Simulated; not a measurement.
C3H7Si, charge +1, singlet, geometry from GFN2-xTB of the parent state (a state made from the parent by changing its charge); the program with MP2/STO-3G.

Input for the program:
Input:
```yaml
crystal:
  periodic: [false, false, false]
  atoms:
    - {symbol: C, position_ang: [0.07166054, -1.07389880, 0.75107332]}
    - {symbol: C, position_ang: [1.21647703, -0.21911639, 0.17752608]}
    - {symbol: Si, position_ang: [-0.07160241, 0.97363099, -0.59501866]}
    - {symbol: C, position_ang: [-1.14255145, -0.50388412, -0.00456330]}
    - {symbol: H, position_ang: [-0.03171157, -0.90288341, 1.82284416]}
    - {symbol: H, position_ang: [0.21309311, -2.14337808, 0.59131516]}
    - {symbol: H, position_ang: [1.82583574, -0.77478368, -0.53242339]}
    - {symbol: H, position_ang: [1.88638902, 0.18932069, 0.93237250]}
    - {symbol: H, position_ang: [-0.27982443, 2.23653886, 0.12751811]}
    - {symbol: H, position_ang: [-1.99632117, -0.27937673, 0.63267274]}
    - {symbol: H, position_ang: [-1.48854371, -1.17487564, -0.78825468]}
basis:
  gaussian:
    orbitals: STO-3G
total_charge: 1
magnetization: {spin_polarized: false}
correlation: {method: mp2}
```

What the program printed (banner, timings and long lists left out):

```
Functional definition: HF
401 factors; integrals over basis functions are off by at most 4.2e-5 eV
mean field evaluation 1: about -10927.2178 eV, gradient 2.1e1 eV
mean field evaluation 2: about -10927.3902 eV, gradient 2.1e1 eV
mean field evaluation 4: about -10929.3718 eV, gradient 1.7e0 eV
mean field evaluation 8: about -10929.3898 eV, gradient 1.8e-2 eV
mean field -10929.38976593 eV, -401.6476656916 hartree, gradient 6.9e-7 eV, S^2 0.000000; 0 other end points of the search recorded, 0 dependent functions left out
8 core orbitals not correlated
reference -10929.38976593 eV, -401.6476656916 hartree; 11, 11 occupied and 12, 12 virtual orbitals, 401 factors
second order -5.52143770 eV of doubles, -0.00000000 eV of singles
Total energy: -10934.91120364 eV, -401.8505747846 hartree
```
